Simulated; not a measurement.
Results of a calculation; reference values are marked as such.
Ionisation ladder of cobalt, from Co XXIII to Co XXVII. Each ion is in the ground configuration listed by NIST, and IE = E(next ion) - E(this ion), with E = 0 for the bare nucleus. Code: a radial shooting solver on a logarithmic mesh with Libxc functionals. Model: scalar-relativistic Kohn-Sham, PBEsol, spin-polarised, spherical densities, finite nucleus; open shells are filled with parallel spins first; Fermi nuclear charge, rms radius 3.7875 fm.

| species | configuration | IE, Delta-SCF (eV) | -e(HOMO) (eV) | HOMO | <r> HOMO (bohr) | IE, NIST (eV) | kind | error (eV) |
|---|---|---|---|---|---|---|---|---|
| Co XXIII | [He] 2s2 2p1 | 1949.6 | 1896.8 | 2p up | 0.202 | 1961 | semi-emp. | -11.2 |
| Co XXIV | [He] 2s2 | 2114.6 | 2074.7 | 2s | 0.233 | 2119 | semi-emp. | -4.8 |
| Co XXV | [He] 2s1 | 2219.6 | 2179.3 | 2s up | 0.230 | 2218.9 | theory | +0.8 |
| Co XXVI | [He] | 9541.4 | 9375.4 | 1s | 0.0557 | 9544.2 | theory | -2.8 |
| Co XXVII | 1s1 | 10002.4 | 9833.0 | 1s up | 0.0549 | 10012.1 | theory | -9.8 |

Reference values: NIST Atomic Spectra Database (exp. = measured, semi-emp. = semi-empirical, theory = theoretical value adopted there). Errors are taken from the NIST values before rounding. The ionisation energy per charge of the ion left behind rises most, in proportion, at Co XXVI ([He]), from 88.785 to 366.98 eV. Open shells are spherical and high-spin; term and fine-structure splittings are not resolved.

Time and hardware: 5 timed runs behind this needed 0.03 to 0.06 s of wall time each (median 0.05 s), on one thread (processor not recorded).
